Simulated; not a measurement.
Results of a calculation; reference values are marked as such.
Problem. All-electron atom: Lr3+ in [Rn] 5f14. Level of theory: scalar-relativistic Kohn-Sham, BLYP, spin-polarised, spherical densities, finite nucleus; Fermi nuclear charge, rms radius 5.95 fm (estimated from 0.836 A^(1/3) + 0.57 fm) (a radial shooting solver on a logarithmic mesh with Libxc functionals). Some entries of the table are withheld. Estimate them.

orbital,occ.,eigenvalue (hartree),<1/r> (bohr^-1)
1s,2,-5651.501,153.0
2s,2,-1106.599,36.15
2p,6,-876.7818,27.99
3s,2,-289.7792,(1)
3p,6,-227.5554,10.90
3d,10,-182.7808,9.953
4s,2,-79.14190,5.762
4p,6,-58.92015,4.888
4d,10,-41.85607,4.402
4f,14,-24.93468,(2)
5s,2,-19.22975,2.686
5p,6,-12.68039,2.260
5d,10,(3),1.903
6s,2,-3.54078,(4)
6p,6,-2.03019,0.8678
5f,14,(5),1.351

Solution. 
(1) 3s <1/r> (bohr^-1): 13.14
(2) 4f <1/r> (bohr^-1): 4.060
(3) 5d eigenvalue (hartree): -6.75102
(4) 6s <1/r> (bohr^-1): 1.139
(5) 5f eigenvalue (hartree): -1.37316

The calculation behind this took 0.34 s on one thread (processor not recorded).
